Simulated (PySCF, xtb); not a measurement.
Ga2(mu-NH2)2(F)4 (F4Ga2H4N2), SMILES [NH2][Ga]([F])[F].[NH2][Ga]([F])[F] (of the two monomers; the molecule is their bridged dimer), neutral, multiplicity 1. The values are those of a single conformer.

Harmonic wavenumbers (cm⁻¹) from GFN2-xTB run with xtb at its own minimum, in rising order: 57, 57, 98, 99, 108, 120, 125, 134, 135, 191, 339, 353, 427, 433, 446, 466, 489, 493, 510, 538, 701, 717, 842, 865, 1406, 1409, 3273, 3276, 3281, 3284.

Q: What does B3LYP-D3(BJ)/def2-SVP in PySCF give at its own minimum? (An estimate is asked for; the answer gives what the named calculation found.)

A: 48, 89, 97, 140, 165, 168, 177, 180, 186, 256, 435, 479, 526, 568, 586, 657, 666, 681, 725, 742, 816, 857, 875, 891, 1535, 1545, 3491, 3493, 3569, 3570. Paired by order, the mean absolute difference is 119 cm⁻¹ and the zero-point energies are 35.3 and 40.3 kcal/mol.
